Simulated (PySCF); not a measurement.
# Indirect couplings

Cartesian coordinates in Å; atom numbers follow the order of the lines, from 1:
```xyz
13

Cu    0.0102   -0.0007    0.0018
N     0.0143   -0.0064    1.8649
C     0.0138   -0.0088    3.0190
C     0.0125   -0.0119    4.4617
H    -1.0231   -0.0554    4.8305
H     0.4920    0.9054    4.8345
H     0.5658   -0.8882    4.8308
N     0.0045    0.0001   -1.8616
C    -0.0031    0.0013   -3.0156
C    -0.0122    0.0028   -4.4582
H    -0.6328   -0.8281   -4.8254
H     1.0144   -0.1163   -4.8353
H    -0.4258    0.9540   -4.8249
```

Total charge +1.

Indirect spin–spin couplings were computed at PBE/pcJ-1 (pcSseg-1 on Cu) (spin–dipole term only in couplings to heteroatoms) (PySCF 2.14) on a PBE0-D3(BJ)/def2-SVP structure, for the isolated molecule, without vibrational or relativistic corrections. Couplings are averaged over pairs made equivalent by symmetry, fast rotation or ring inversion, so a value needn't be that of the named pair in this geometry, while other rotamers aren't included; one pair stands for each set, and the list holds those of at least 1.5 Hz over up to four bonds.

Isotopes: ¹³C, ¹H, ¹⁵N.

| pair | bonds | J (Hz) |
| --- | --- | --- |
| N2, C3 | 1 | -38.4 |
| C3, C4 | 1 | 60.7 |
| C4, H5 | 1 | 135.4 |
| N2, N8 | 2 | ? |
| C3, H5 | 2 | -8.2 |
| H5, H6 | 2 | -17.2 |
| N2, H5 | 3 | ? |

Estimate the withheld couplings, with signs.

Results:


- ²J(N2,N8) = 3.5 Hz (angle at Cu1 180°)
- ³J(N2,H5) = -1.7 Hz

The PBE/pcJ-1 Cu:pcSseg-1 indirect spin-spin coupling run behind this (13 atoms in its input) needed 62 s (wall time) on one thread of Intel Xeon 6975P-C, with a peak memory of 1.1 GiB. The host was shared with other jobs, which can slow a run.
